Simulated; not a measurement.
Ga4+, configuration [Ar] 3d9 (the NIST ground configuration). All-electron calculation, non-relativistic Kohn-Sham, SCAN, spin-polarised, spherical densities, point nucleus; open shells are filled with parallel spins first; meta-GGA in the generalised Kohn-Sham scheme. Program: a radial shooting solver on a logarithmic mesh with Libxc functionals.

Local quantities along the radius. ELF = 1/(1 + alpha^2) is the electron localisation function; alpha = (tau - tau_W)/tau_unif compares the Pauli kinetic energy density with that of the uniform gas (summed over spins); s = |grad rho|/(2 (3 pi^2)^(1/3) rho^(4/3)) is the reduced gradient; -r V(r) is the screened charge that the Kohn-Sham potential of spin up presents (atomic units); r v_xc is r times the local exchange-correlation potential of spin up (hartree bohr, multiplicative part alone).

r (bohr),ELF,alpha,s,-r V(r),r v_xc
0.003701,1.000,0.01869,0.3956,30.60,-0.1392
0.004705,1.000,0.02033,0.4037,30.48,-0.1661
0.005934,0.999,0.02253,0.4138,30.34,-0.1976
0.007543,0.999,0.02579,0.4274,30.15,-0.2365
0.009513,0.999,0.03044,0.4445,29.91,-0.2804
0.01209,0.999,0.03785,0.4675,29.61,-0.3326
0.01525,0.998,0.04943,0.4968,29.25,-0.3890
0.01939,0.995,0.07008,0.5365,28.79,-0.4520
0.02445,0.989,0.1071,0.5865,28.25,-0.5163
0.03108,0.967,0.1841,0.6511,27.58,-0.5893
0.0392,0.894,0.3438,0.7195,26.84,-0.6903
0.04983,0.673,0.6963,0.7643,25.76,-0.6229
0.06284,0.386,1.261,0.7038,24.91,-0.8967
0.07989,0.289,1.568,0.4910,23.34,-0.6750
0.1007,0.425,1.164,0.3134,21.63,-0.4656
0.1281,0.680,0.6865,0.3083,20.44,-1.007
0.1615,0.796,0.5061,0.4185,18.69,-1.058
0.2053,0.744,0.5871,0.5826,16.87,-1.160
0.259,0.432,1.146,0.6863,15.35,-1.522
0.3292,0.220,1.882,0.4627,12.71,-0.8893
0.4151,0.414,1.190,0.2178,10.59,-0.7869
0.5278,0.711,0.6369,0.2875,9.150,-1.368
0.6656,0.778,0.5343,0.4628,7.548,-1.402
0.8461,0.705,0.6474,0.7068,6.327,-1.337
1.067,0.484,1.033,1.059,5.326,-0.9449
1.356,0.192,2.052,1.683,4.655,-0.5441
1.711,0.044,4.658,2.850,4.482,-0.4565
2.175,0.006,12.86,5.642,4.301,-0.2975
2.743,0.000,45.43,13.16,4.154,-0.1535

On this mesh the ELF has minima near r = 0.080, 0.33 bohr, which separate the shells, and maxima near 0.16 (0.80), 0.67 (0.78).

Timing: the run behind this took 0.11 s of wall time on one thread (processor not recorded).
